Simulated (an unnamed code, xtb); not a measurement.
Final energies of C3H12Si2 (drawn as CC(C)([SiH3])[SiH3]), multiplicity 1 in kcal/mol relative to the start "positions of C2 and Si4 exchanged", each level at its own relaxed geometry (xtb for GFN2-xTB, else the unnamed code in def2-TZVP; the unnamed code runs restricted). A few starts can't show that the lowest structure is among them.

The structure taken as zero, at PBE-D3(BJ)/def2-TZVP:

```xyz
17

C     -0.2071    -1.1043     1.5813
C     -1.6410     1.0285    -0.1343
C     -0.0318    -1.2274    -1.5018
Si    -0.1168    -0.0799    -0.0035
Si     1.8177     1.2610     0.0529
H     -1.1048    -1.7419     1.5755
H     -0.2559    -0.4597     2.4708
H      0.6712    -1.7577     1.6850
H      0.0232    -0.6558    -2.4395
H     -0.9273    -1.8666    -1.5469
H      0.8496    -1.8830    -1.4532
H     -2.5571     0.4183    -0.1621
H     -1.7144     1.7099     0.7255
H     -1.6136     1.6391    -1.0484
H      1.8057     2.1950     1.2272
H      3.0598     0.4256     0.1569
H      1.9428     2.0987    -1.1857
```
Charge 0, spin multiplicity 1.

Some of these ends are very flat (a mode under 20 cm⁻¹), so their symmetry is not resolved and earns no star.

```tsv
start	ends at PBE-D3(BJ) as	GFN2-xTB	PBE-D3(BJ)
positions of C2 and Si4 exchanged	C[Si](C)(C)[SiH3] (C3v)	0.0	0.0
all coordinates scaled by 1.20	same bonds (C2v)	-13.5	26.8
```
